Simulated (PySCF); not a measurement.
Computed vibrations of Pm(CN)3

Pm(CN)3 (singlet in the valence; each metal's 4f electrons, 4 of them, lie in its core potential, out of spins and levels). PySCF 2.14.0, RKS PBE0, Pm lcecp-1-SVP with ECP50, C def2-SVP, N def2-SVP; non-relativistic Hamiltonian with scalar-relativistic core potentials where named; density fitting; no spin-orbit coupling. Central differences of gradients.

```xyz
7

Pm    0.0000    0.0000    0.0000
C     2.4120    0.0000    0.0000
N     3.5789    0.0000    0.0000
C    -1.2060    2.0888    0.0000
N    -1.7894    3.0994    0.0000
C    -1.2060   -2.0888    0.0000
N    -1.7895   -3.0994    0.0000
```

Run from Python with OMP_NUM_THREADS=2. Where DIIS fails, smearing, a level shift and second-order steps follow.
It took 40 s on 2 threads of Arm Neoverse V2 (shared host).

What are the harmonic wavenumbers and infrared intensities?

Modes are labelled in D3h; negative numbers are unstable modes, those under 60 cm⁻¹ near the noise; a finer grid moves soft modes by up to 10 cm⁻¹.
```tsv
cm⁻¹	km/mol	symmetry
-29	–	a2''
48	9.3	e'
48	9.3	e'
100	5.9	a2''
120	0.0	e''
120	0.0	e''
138	0.0	a2'
218	0.1	e'
218	0.1	e'
337	0.0	a1'
364	150.4	e'
364	150.4	e'
2278	131.1	e'
2278	131.1	e'
2281	0.0	a1'
```

Is this a minimum?

Probably not: 1 unstable, though so soft as to be near the noise; the lowest moves the atoms so:
```
Pm   0.00  0.00  0.21
C    0.00  0.00 -0.38
N    0.00  0.00 -0.42
C    0.00  0.00 -0.38
N    0.00  0.00 -0.42
C    0.00  0.00 -0.38
N    0.00  0.00 -0.42
```

An lcecp potential fixes the number of 4f electrons, so in runs with it no electron can move into or out of that shell.
